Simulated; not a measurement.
Spin states of CLi2 ([Li][C][Li]). Each multiplicity (1, 3) was relaxed separately, from its own r2SCANh/def2-TZVP geometry; that of the singlet:

```xyz
3

Li    -1.9426    -0.0133     0.0076
C      0.0000     0.0006     0.0000
Li     1.9426     0.0127    -0.0076
```

Charge 0. Energies are electronic, without zero-point terms. Only these multiplicities were tried. The multiplicity alone is fixed; the spatial state is the one that the search reached.

Results with frozen-core CCSD(T)/def2-TZVP (restricted for the singlet, unrestricted otherwise):

```json
[
 {"state": "singlet", "ΔE (kcal/mol)": "19.2", "<S²> of the reference": "0.00", "point group": "C2v", "bonding": "same bonds", "Hessian": "minimum"},
 {"state": "triplet", "ΔE (kcal/mol)": "0.0", "<S²> of the reference": "2.93", "point group": "C2v", "bonding": "formed Li–Li (bonds: 2 C–Li, 1 Li–Li)", "Hessian": "minimum"}
]
```

- singlet: Distances (Å): Li1–C2 1.996, C2–Li3 1.996; angles (°): Li1–C2–Li3 111.8.
- triplet: Bond lengths (Å): Li1–C2 2.018, Li1–Li3 2.718, C2–Li3 2.018; angles (°): C2–Li1–Li3 47.7, Li1–C2–Li3 84.7, Li1–Li3–C2 47.7.

Frozen core orbitals: 1, fewer than the noble-gas cores hold.
singlet: The log notes that the restricted HF determinant, a minimum among restricted ones, is lowered by spin polarisation, as is common in HF with low-lying triplets, stretched bonds or diradicals.
singlet: The T1 diagnostic is 0.028, a warning sign for a single-reference method.
triplet: <S²> of the reference determinant is 2.93 against 2.00 for a pure state, so the energy is that of a mixture of spin states.
triplet: The T1 diagnostic is 0.051, a warning sign for a single-reference method.
